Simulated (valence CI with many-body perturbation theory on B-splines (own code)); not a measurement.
## Sensitivity of CI+MBPT for Lr72+

Calculated by configuration interaction combined with many-body perturbation theory (CI+MBPT): three valence electrons over a frozen Dirac-Fock core [Ar] 3d10, radial functions for each j: 6 s, 6 p, 5 d, 3 f, 1 g, with the one-electron correlation potential Σ1, the two-electron term Σ2, the three-electron term Σ3, Breit, model QED; selected CI, second order for the rest, scaled by the run's own slope (own B-spline code, finite nucleus).

The last digits are not significant, and no measured levels were compared; by estimate large intervals hold to a few tenths of a per cent, small ones and those within an open d or f shell to about a per cent.

The reference run has the lowest level (4s^2 4p1/2) J=1/2 and an ionisation energy of 6027.47 eV. Its largest variational space holds 2869 state functions.

Levels are named by their leading jj configuration (3d3/2^4 stands for four electrons in 3d with j = 3/2), which in mixed levels can hold well under half, so a name can repeat and another be missing. Letters in brackets count levels of one name in rising energy.

Changed runs:
A. highest l with Σ1, explicit Σ2 and valence Breit (higher l get mean screening factors) 3 → 1
B. cutoff of virtual states (hartree) 21218 → 37440
C. averaging of valence orbitals over low configurations on → off
D. factor on the speed of light 1 → 1.1 (bad on purpose)

Excitation energies of the reference run in cm⁻¹, and shifts in cm⁻¹:

```
                     Level  Reference       A        B        C         D
        (4s 4p1/2^2) J=1/2    1475370    +4.6      -17     +7.3    -73732
        (4s^2 4p3/2) J=3/2    4772330     +31      +34     -3.0  -1168303
(4s 4p1/2 4p3/2) J=3/2 [a]    6058160    -208      +17      +13  -1236588
    (4s 4p1/2 4p3/2) J=5/2    6174040    +113      +17      +11  -1238817
(4s 4p1/2 4p3/2) J=3/2 [b]    6319390    -742      +18     +5.5  -1235732
    (4s 4p1/2 4p3/2) J=1/2    6342570    +161      +17     +5.4  -1237180
        (4s^2 4d3/2) J=3/2    6965460  -29207      +44      +56  -1204734
     (4p1/2^2 4p3/2) J=3/2    7785760    -860     +1.0      +11  -1310190
        (4s^2 4d5/2) J=5/2    7862860  -31868      +47      +57  -1372033
(4s 4p1/2 4d3/2) J=3/2 [a]    8138720  -28585      +28      +58  -1268303
    (4s 4p1/2 4d3/2) J=5/2    8250770  -28001      +28      +62  -1272562
    (4s 4p1/2 4d3/2) J=1/2    8418860  -32978      +28      +76  -1274987
    Ionisation energy (eV)    6027.47  -0.038  +0.0059  +0.0025   -172.15
```

Timing: 5 timed runs behind this needed 20 to 36 s of wall time each (median 35 s), on one thread of Arm Neoverse N1. The hosts were shared with other jobs, which can slow a run.
